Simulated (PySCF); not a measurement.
Level of theory: PBE-D3(BJ)/def2-TZVP // TPSS-D3(BJ)/def2-SVP run with PySCF 2.14.0. Isolated molecules, 0 K electronic values unless said otherwise. One relaxed conformer stands for a flexible species; it need not be the lowest. 

Reference species: [Mo(Cl)4(NH2)2] (neutral, multiplicity 1).

The charge on the central atom (Mulliken) comes out as 0.85 e and the mean distance from the central atom to its bonded neighbours comes out as 2.215 Å. The coordination number is 6 and the HOMO is -6.72 eV.

Changed species: [Mo(Cl)(NH2)5] (5 of 6 Cl replaced by NH2; the reference has 2 of 6 Cl replaced by NH2).

**Question.** Give the shifts of the charge on the central atom (Mulliken), mean distance from the central atom to its bonded neighbours, coordination number and HOMO.

**Answer.** the charge on the central atom (Mulliken) rises by 0.49 e, to 1.34 e; the mean distance from the central atom to its bonded neighbours falls by 0.154 Å, to 2.061 Å; the coordination number hardly moves; the HOMO rises by 1.43 eV, to -5.29 eV.
